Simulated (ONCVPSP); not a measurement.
# Before and after: ONCV potential for Np (Z = 93)

- Element: neptunium (Np)
- Generator: ONCVPSP 4.0.1
- Type: optimised norm-conserving Vanderbilt (ONCV)
- Functional: LDA (Perdew-Zunger)
- Relativity: non-relativistic
- Frozen core: [Xe] 4f14 5d10
- Valence charge: 15
- Reference configuration: 5f4 6s2 6p6 6d2 7s1
- Partial waves: 6s+7s: rc 3.10 bohr, ncon 3, nbas 6, qcut 4.6 1/bohr, 2 projectors; 6p: rc 3.20 bohr, ncon 4, nbas 7, qcut 5.2 1/bohr, 2 projectors, debl 3.3 Ha; 6d: rc 3.65 bohr, ncon 4, nbas 9, qcut 4.3 1/bohr, 2 projectors, debl 2.7 Ha; 5f: rc 1.10 bohr, ncon 4, nbas 7, qcut 9.6 1/bohr, 2 projectors, debl 0.4 Ha
- Local potential: polynomial inside 1.00 bohr (lpopt 5, dvloc0 0 Ha)
- Core correction: none

Change: all radii scaled by about 0.81 (s 2.52, p 2.60, d 2.96, f 0.90 bohr); local potential polynomial inside 0.82 bohr (lpopt 5, dvloc0 0 Ha).

Cutoffs: the cutoffs (Ha) at which the residual kinetic energy of the hardest occupied pseudo-wave falls to 1 and 0.1 mHa per electron; they do not see the model core or the augmentation charge, which bear on the density cutoff. Errors are all-electron minus pseudo energies relative to the spin-unpolarised reference configuration.

What does the change do?

The potential gets harder (145 Ha and 170 Ha → 230 Ha and 264 Ha); the bound ghosts move from p, s to d, f, p, s; the lowest positive-energy flag moves from d at 16.3 eV to p at 138.7 eV; of the 4 tests that both files solve, the error grows in 2 and shrinks in 1 by more than 15 % and 0.3 meV (median size 2.9 → 3.2 meV). A smaller radius makes the pseudo-wave follow the all-electron one further in, where it bends more sharply, so more plane waves are needed.

| quantity | base | changed |
| --- | --- | --- |
| cutoff, loose | 145 Ha | 230 Ha |
| cutoff, tight | 170 Ha | 264 Ha |
| loose cutoff by channel | s 5.6 Ha, p 4.6 Ha, d 5.1 Ha, f 145 Ha | s 7.4 Ha, p 8.3 Ha, d 5.2 Ha, f 230 Ha |
| bound ghosts | s, p | s, p, d, f |
| GHOST(+) flags under 300 eV | d at 16.3 eV, s at 27.0 eV, f at 117.1 eV | p at 138.7 eV |
| error for 5f4 6s2 6p6 6d1 7s2, meV [ΔE -0.00 eV] | -4.1 | -4.1 |
| error for 5f4 6s2 6p6 6d1 7s1, meV [ΔE 5.85 eV] | -1.4 | -2.4 |
| error for 5f4 6s2 6p6 6d1 7s0, meV [ΔE 16.47 eV] | +1.7 | -0.5 |
| error for 5f4 6s2 6p6 6d0 7s2, meV [ΔE 7.25 eV] | -14 | -17 |

 A true bound ghost makes a file unfit for plane-wave use even where its test errors are small: the radial tests pick states by their node count and pass the ghost by.

Run times: of two timed runs behind this, the shorter took 6.8 s of wall time and the longer 7.1 s, on one thread (processor not recorded).
